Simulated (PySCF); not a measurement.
**31P chemical shifts**

A single conformation, non-relativistic Hamiltonian, in vacuum, fast rotation and ring inversion assumed for equivalent nuclei. Geometry: GFN2-xTB; NMR shieldings at PBE0/pcSseg-1/GIAO; PySCF 2.14.0 with density-fitted response routines.

Shieldings were converted by a linear fit to measured shifts: 31P: δ = 270.09 − 0.828σ (rms 18.1 ppm, 64 shifts vs H3PO4, solution or neat liquid). A few per cent of atoms miss by over 2 rms, more outside the fitted compound classes.

Q: Give the 31P shifts of `C/C=C\[P@H](=S)CP`, `CC[Si@@H](N)P`, `CC(=O)[P@]1(=O)CCC=C1F`, `PP1CCSCC1`, `C[C@@H]1C[Si@@](C)(P)O[SiH2]1`.

A: 
```
                                           compound                                            environment  δ (ppm)
[CH3:1]/[CH:2]=[CH:3]\[P@H:4](=[S:5])[CH2:6][PH2:7]                     P4: phosphorus bonded to 2 C, S, H     -8.6
[CH3:1]/[CH:2]=[CH:3]\[P@H:4](=[S:5])[CH2:6][PH2:7]                        P7: phosphorus bonded to C, 2 H   -177.7
                                      CC[Si@@H](N)P                           phosphorus bonded to Si, 2 H   -240.1
                             CC(=O)[P@]1(=O)CCC=C1F      phosphorus bonded to 3 C, O, in a 5-membered ring     18.1
    [PH2:1][P:2]1[CH2:3][CH2:4][S:5][CH2:6][CH2:7]1  P2: phosphorus bonded to 2 C, P, in a 6-membered ring    -66.1
    [PH2:1][P:2]1[CH2:3][CH2:4][S:5][CH2:6][CH2:7]1                        P1: phosphorus bonded to P, 2 H   -165.1
                      C[C@@H]1C[Si@@](C)(P)O[SiH2]1                           phosphorus bonded to Si, 2 H   -229.1
```

Cost: 5 timed runs behind this (PBE0/pcSseg-1 NMR shielding; inputs of 15 to 21 atoms) needed 15 to 65 s of wall time each (median 31 s), on one thread of various AMD EPYC and Arm Neoverse processors. The hosts were shared, so the times are rough.
